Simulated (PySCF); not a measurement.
Molecule: SMILES [PH3+][SiH2]Br, [BrH₅PSi]+.

Atoms are numbered as in `[PH3+:1][SiH2:2][Br:3]`. Each H is labelled by its parent atom.

Geometry PBE0-D3(BJ)/def2-SVP throughout; GIAO in PySCF, gas phase, one conformer, non-relativistic; equivalent atoms averaged; basis pcSseg-2.

(1) How do the absolute shieldings σ depend on the functional? (ppm; last column core-seconds on 1 thread of an x86-64 server CPU, shared host)

(2) Which nucleus moves most, in ppm?

Answers

(1) 
```
functional                    kind     P1    Si2     Br3  H(Si2)  H(P1)  core-s
        HF            Hartree–Fock  471.5  413.3  2805.8   26.06  26.34      12
       LDA                     LDA  432.5  321.7  2573.4   24.20  25.35      20
       PBE                     GGA  438.6  345.7  2591.7   24.85  25.85      23
      BLYP                     GGA  416.7  331.3  2556.0   25.15  26.11      23
      BP86                     GGA  434.3  343.1  2588.0   24.92  25.90      23
      OPBE                     GGA  466.3  378.1  2635.6   24.96  25.83      23
       KT2                     GGA  467.8  373.7  2612.9   24.88  25.87      22
       KT3                     GGA  464.4  381.3  2613.4   25.26  26.10      31
     B97-D                     GGA  436.2  357.1  2585.5   25.25  26.09      22
     B3LYP           global hybrid  428.5  346.8  2621.0   25.31  26.10      21
      PBE0           global hybrid  451.6  364.5  2667.6   25.12  25.89      19
  mPW1PW91           global hybrid  447.5  362.5  2662.5   25.19  25.95      19
      WP04           global hybrid  403.6  342.6  2568.6   26.05  26.48      26
     B97-2           global hybrid  450.5  370.1  2655.5   25.32  26.03      25
 BHandHLYP           global hybrid  444.4  370.2  2698.7   25.58  26.14      24
 CAM-B3LYP  range-separated hybrid  436.5  352.2  2659.5   25.34  26.03      34
   wB97X-D  range-separated hybrid  448.4  364.7  2681.1   25.34  26.03      34
   LC-wPBE  range-separated hybrid  457.8  370.9  2718.5   25.41  25.97      40
```

(2) Br3 (bromine bonded to Si): from 2556.0 ppm with BLYP to 2805.8 ppm with HF. The smallest spread is 1.13 ppm, at H(P1).

Relativistic effects, spin–orbit coupling among them, are left out; they matter for Br and for the light atoms bonded to it.
